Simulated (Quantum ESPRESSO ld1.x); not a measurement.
Problem. All-electron atom: Po XLII in [Kr] 4d7 (the NIST ground configuration). All-electron calculation, Dirac Kohn-Sham, BLYP, spin-unpolarised, spherical densities, point nucleus; open shells are shared between the two j in proportion to 2j + 1. Program: ld1.x of Quantum ESPRESSO 7.5. Some entries of the table are withheld. Estimate them.

orbital,occ.,eigenvalue (eV),<r> (bohr)
1s1/2,2,-94951.5,0.01553
2s1/2,2,-18624.3,0.06464
2p1/2,2,-17970.5,0.05291
2p3/2,4,-15513.2,0.06207
3s1/2,2,-5876.24,0.1669
3p1/2,2,-5585.76,(1)
3p3/2,4,-5023.45,(2)
3d3/2,4,-4556.42,0.1504
3d5/2,6,-4437.43,0.1552
4s1/2,2,-2559.23,0.3433
4p1/2,2,-2431.79,(3)
4p3/2,4,-2259.30,(4)
4d3/2,2.8,-2057.44,0.3541
4d5/2,4.2,-2021.69,0.3612
5s1/2,0,-1418.75,0.6062
5p1/2,0,-1359.19,(5)
5p3/2,0,-1290.10,(6)

Solution. 
(1) 3p1/2 <r> (bohr): 0.1575
(2) 3p3/2 <r> (bohr): 0.1735
(3) 4p1/2 <r> (bohr): 0.3398
(4) 4p3/2 <r> (bohr): 0.3651
(5) 5p1/2 <r> (bohr): 0.6110
(6) 5p3/2 <r> (bohr): 0.6462

Time and hardware: the run behind this needed 1.2 s of wall time on one thread (processor not recorded).
